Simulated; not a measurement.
Rh4+, configuration [Kr] 4d5. Method: non-relativistic Kohn-Sham, LDA (Slater exchange, Perdew-Wang correlation), spin-polarised, spherical densities, point nucleus; open shells are filled with parallel spins first (spin-orbit coupling, left out, can overturn this in heavy ions); relativity is left out, which matters for an element this heavy; computed with a radial shooting solver on a logarithmic mesh with Libxc functionals.

Radial electron density D(r) = 4 pi r^2 rho(r):

```
   r/bohr * D(r) (the largest magnitude, 70.3, reaches the edge; | marks zero)
 0.002148 | *
 0.002461 |  *
 0.002797 |   *
 0.003205 |    *
 0.003642 |     *
  0.00414 |      *
 0.004743 |        *
  0.00539 |          *
 0.006176 |             *
 0.007019 |               *
 0.008042 |                   *
  0.00914 |                      *
  0.01047 |                          *
   0.0119 |                              *
  0.01353 |                                 *
   0.0155 |                                     *
  0.01761 |                                       *
  0.02018 |                                          *
  0.02293 |                                           *
  0.02628 |                                           *
  0.02986 |                                          *
  0.03421 |                                        *
  0.03889 |                                      *
   0.0442 |                                     *
  0.05063 |                                     *
  0.05755 |                                       *
  0.06593 |                                          *
  0.07494 |                                               *
  0.08585 |                                                   *
  0.09758 |                                                      *
   0.1118 |                                                      *
   0.1271 |                                                   *
   0.1444 |                                              *
   0.1654 |                                        *
    0.188 |                                    *
   0.2154 |                                    *
   0.2448 |                                      *
   0.2805 |                                          *
   0.3188 |                                           *
   0.3653 |                                        *
   0.4151 |                                 *
   0.4718 |                        *
   0.5406 |                *
   0.6144 |            *
   0.7039 |          *
      0.8 |          *
   0.9166 |           *
    1.042 |          *
    1.193 |        *
    1.356 |      *
    1.542 |   *
    1.766 |  *
    2.007 |*
      2.3 |*
    2.614 *
    2.995 *
    3.404 *
      3.9 *
    4.432 *
```

D(r) has 4 maxima, at r = 0.0245, 0.105, 0.311, 0.909 bohr, and minima at 0.0475, 0.204, 0.721 bohr, inside which lie 2.04, 11.20, 29.11 electrons.

Run time: the run behind this needed 0.16 s (wall time) on one thread (processor not recorded).
